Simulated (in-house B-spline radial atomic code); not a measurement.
Inner levels of fermium as electrons are removed. A shift is the extra binding of the orbital against the neutral atom ([Rn] 5f12 7s2). Computed with a B-spline radial code for spherical atoms: non-relativistic Hartree-Fock, average of the configuration, point nuclei.

This level leaves out relativity, spin-orbit splitting included, which matters for heavy ions.

```
  ion      configuration  shift of 3s (eV)  shift of 4s (eV)  shift of 3d (eV)  radius of 3s (bohr)  radius of 4s (bohr)  radius of 3d (bohr)  Σ<r²> (bohr²)  change of density at nucleus (bohr⁻³)
Fm64+  [Ar] 3d10 4s2 4p6           3652.24           3114.27           3716.61              0.15241              0.29285              0.12447         1.1592                                1087.08
Fm65+  [Ar] 3d10 4s2 4p5                 ?                 ?                 ?                    ?                    ?                    ?              ?                                      ?
Fm66+  [Ar] 3d10 4s2 4p4                 ?                 ?                 ?                    ?                    ?                    ?              ?                                      ?
Fm67+  [Ar] 3d10 4s2 4p3           3950.01            3335.8           4026.26              0.15199              0.29031              0.12408        0.86716                                 1463.9
Fm68+  [Ar] 3d10 4s2 4p2           4050.43           3410.39           4130.77              0.15185              0.28948              0.12395        0.77246                                1592.38
Fm69+  [Ar] 3d10 4s2 4p1           4151.43           3485.35           4235.92              0.15171              0.28865              0.12382        0.67905                                 1722.3
```

(1) Fill in the row of Fm65+.

(2) Fill in the row of Fm66+.

Results:

(1) shift of 3s (eV): 3750.91; shift of 4s (eV): 3187.74; shift of 3d (eV): 3819.18; radius of 3s (bohr): 0.15227; radius of 4s (bohr): 0.292; radius of 3d (bohr): 0.12434; Σ<r²> (bohr²): 1.0605; change of density at nucleus (bohr⁻³): 1211.25.

(2) shift of 3s (eV): 3850.17; shift of 4s (eV): 3261.58; shift of 3d (eV): 3922.4; radius of 3s (bohr): 0.15213; radius of 4s (bohr): 0.29115; radius of 3d (bohr): 0.12421; Σ<r²> (bohr²): 0.96316; change of density at nucleus (bohr⁻³): 1336.86.

Cost: 7 timed runs behind this took 0.04 to 0.2 s of wall time each (median 0.07 s), on one thread (processor not recorded).
